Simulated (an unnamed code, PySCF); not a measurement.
Si(Cl)2(H)(NHMe) (CH₅Cl₂NSi), SMILES CN[SiH](Cl)Cl. Atoms are numbered in the order given.

```xyz
10

Si     0.1239    -0.1850    -0.3381
Cl     1.4795     1.1320    -1.1490
Cl     0.7988    -0.6819     1.5576
N     -1.3916     0.5915    -0.3559
C     -2.6411    -0.0576    -0.0276
H      0.0797    -1.4500    -1.1051
H     -1.3968     1.6019    -0.2637
H     -2.9070     0.0136     1.0427
H     -3.4719     0.3633    -0.6163
H     -2.5838    -1.1285    -0.2786
```
Charge 0, spin multiplicity 1.

Geometry: PBE0-D3(BJ)/def2-SVP. Other conformers were not sampled.

Two levels are set side by side: PBE-D3(BJ)/def2-SVP (unnamed code) and PBE0-D3(BJ)/def2-SVP (unnamed code). Each level has its own optimised geometry; the coordinates shown are those of the second. Frequencies come from the Hessian of PySCF at each geometry. Differences are taken from unrounded values.

| quantity | PBE0-D3(BJ) | PBE-D3(BJ) | PBE-D3(BJ) minus PBE0-D3(BJ) |
|---|---|---|---|
| mean bond length (Å) | 1.453 | 1.465 | 0.012 |
| bond Si1–Cl2 (Å) | 2.057 | 2.072 | 0.015 |
| bond Si1–Cl3 (Å) | 2.073 | 2.090 | 0.018 |
| bond Si1–N4 (Å) | 1.703 | 1.718 | 0.015 |
| bond N4–C5 (Å) | 1.446 | 1.456 | 0.010 |
| bond Si1–H6 (Å) | 1.480 | 1.492 | 0.012 |
| bond N4–H7 (Å) | 1.015 | 1.024 | 0.009 |
| bond C5–H8 (Å) | 1.105 | 1.115 | 0.009 |
| bond C5–H9 (Å) | 1.102 | 1.110 | 0.009 |
| bond C5–H10 (Å) | 1.101 | 1.110 | 0.008 |
| highest harmonic wavenumber (cm⁻¹) | 3637 | 3511 | -126 |
| mean harmonic wavenumber (cm⁻¹) | 1232 | 1190 | -42 |
| zero-point energy (kcal/mol) | 42.28 | 40.84 | -1.43 |

GGA bonds tend to be longer and softer than those of functionals with exact exchange. Differences between two approximate levels are no errors against the true value.
